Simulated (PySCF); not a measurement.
C2H5N, charge -1, doublet, geometry from GFN2-xTB (a state made from the parent by changing its charge; the spin is typed, not shown lowest); B3LYP/6-31+G*, IEF-PCM(water) in PySCF.

Starting point, a job that works:

The PySCF input:
```python
from pyscf import gto, scf, dft, solvent

mol = gto.M(
    atom='''
C     1.06744403   -0.36494413    0.02291442
N    -0.05391013    0.36715194    0.45901069
C    -1.15394860    0.24921207   -0.36541441
H     1.58489991    0.06435715   -0.88256974
H     1.82861624   -0.39022302    0.82225643
H     0.85562648   -1.43504073   -0.26047447
H    -1.28575083   -0.69295479   -0.94707209
H    -2.08699339    0.57819013    0.10978499
''',
    basis='6-31+g*',
    charge=-1,
    spin=1,
    verbose=3,
)

mf = dft.UKS(mol)
mf.xc = 'b3lyp'
mf = mf.PCM()
mf.with_solvent.method = 'IEF-PCM'
mf.with_solvent.eps = 78.3553
mf.kernel()
```

It converges to -134.00245 Eh.

Edit:
```diff
 mf = mf.PCM()
-mf.with_solvent.method = 'IEF-PCM'
+mf.with_solvent.method = 'IEFPCM-SMD'
 mf.with_solvent.eps = 78.3553
```

Q: What happens when this is run?

A: The model's name is misspelt. The run stops with an error: `RuntimeError: Unknown implicit solvent model: IEFPCM-SMD`.

Edit:
```diff
 mf.with_solvent.method = 'IEF-PCM'
-mf.with_solvent.eps = 78.3553
+mf.with_solvent.eps = 1.78
 mf.kernel()
```

Q: Predict the outcome of the edited job.

A: The optical dielectric constant of water was typed for the static one. The run ends without an error, but with the wrong result: -133.94474 Eh against -134.00245 Eh for the correct input (36.21 kcal/mol).
